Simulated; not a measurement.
Two members of one family (Series GaH3L2), computed with an electronic-structure code in the gas phase. Binding counts from free atoms in the multiplicity of their measured ground term, without zero-point energy. The structures are stationary points that may keep the symmetry of their start.

First: Ga(NH3)2H3 (singlet, charge 0, PBE-D4/def2-SVP geometry).

```xyz
12

Ga    0.0000    0.0000   -0.0001
N     1.9566   -1.1829   -0.5647
H     2.7775   -0.5654   -0.5864
H     1.8784   -1.6216   -1.4911
H     2.1540   -1.9309    0.1119
N    -1.9566    1.1830    0.5645
H    -1.7600    2.1781    0.7328
H    -2.3913    0.8083    1.4178
H    -2.6584    1.1313   -0.1846
H    -0.8539   -1.3460   -0.1393
H     0.2078    0.9503   -1.2708
H     0.6461    0.3958    1.4099
```

| level | HOMO (eV) | LUMO (eV) | gap (eV) | binding per atom (eV) |
| --- | --- | --- | --- | --- |
| PBE-D4/def2-SVP | -5.48 | 0.20 | 5.68 | 2.97 |
| PBE-D4/def2-TZVP | -5.66 | -0.34 | 5.32 | 2.97 |
| r2SCAN-D4/def2-TZVP | -5.97 | 0.37 | 6.34 | 2.94 |
| PBE0-D4/def2-SVP | -6.76 | 1.08 | 7.84 | 2.93 |
| PBE0-D4/def2-TZVP | -6.90 | 0.48 | 7.38 | 2.93 |

Second: Ga(NMe3)2H3 (singlet, charge 0, PBE-D4/def2-SVP geometry).

```xyz
30

Ga    0.000    0.002    0.000
N    -1.921   -0.307   -1.326
C    -2.720   -1.364   -0.700
C    -2.644    0.967   -1.350
C    -1.474   -0.695   -2.666
H    -3.656   -1.575   -1.273
H    -2.988   -1.059    0.330
H    -2.118   -2.291   -0.640
H    -2.908    1.261   -0.316
H    -1.990    1.753   -1.775
H    -3.579    0.905   -1.959
H    -0.821    0.098   -3.080
H    -0.882   -1.629   -2.599
H    -2.332   -0.858   -3.362
N     1.922    0.306    1.326
C     1.907   -0.729    2.361
C     3.088    0.169    0.449
C     1.843    1.648    1.907
H     2.790   -0.651    3.043
H     1.908   -1.728    1.883
H     0.980   -0.635    2.961
H     3.078   -0.832   -0.024
H     3.034    0.930   -0.356
H     4.048    0.298    1.006
H     1.790    2.399    1.093
H     0.921    1.731    2.514
H     2.726    1.876    2.553
H     0.459   -1.502   -0.319
H    -0.929    0.306    1.274
H     0.468    1.204   -0.957
```

Estimate the same table for the second.


```
              level  HOMO (eV)  LUMO (eV)  gap (eV)  binding per atom (eV)
    PBE-D4/def2-SVP      -5.19       0.68      5.87                   3.78
   PBE-D4/def2-TZVP      -5.31       0.17      5.48                   3.75
r2SCAN-D4/def2-TZVP      -5.56       0.76      6.32                   3.69
   PBE0-D4/def2-SVP      -6.51       1.55      8.05                   3.74
  PBE0-D4/def2-TZVP      -6.58       0.96      7.54                   3.70
```

Wall times with 12 to 30 atoms in the input: PBE-D4/def2-SVP single point (2 runs), 1.4 to 4.4 s each; PBE0-D4/def2-SVP single point (2 runs), 1.9 to 8.5 s each; PBE-D4/def2-SVP relaxation (2 runs), 8 to 15 s each; r2SCAN-D4/def2-TZVP single point (4 runs), 4.1 to 97 s each; PBE-D4/def2-TZVP single point (4 runs), 2.2 to 31 s each; PBE0-D4/def2-TZVP single point (7 runs), 2.9 s to 1.7 min each. They ran on 2 to 4 threads of Arm Neoverse V1 or Arm Neoverse V2. Launch command of the longest: `dft run in.yaml --threads 4 --pin off --events-out ev --progress --plain --max-ram 6963MiB`. This isn't a like-for-like benchmark. The hosts were shared, and the program was a development build.
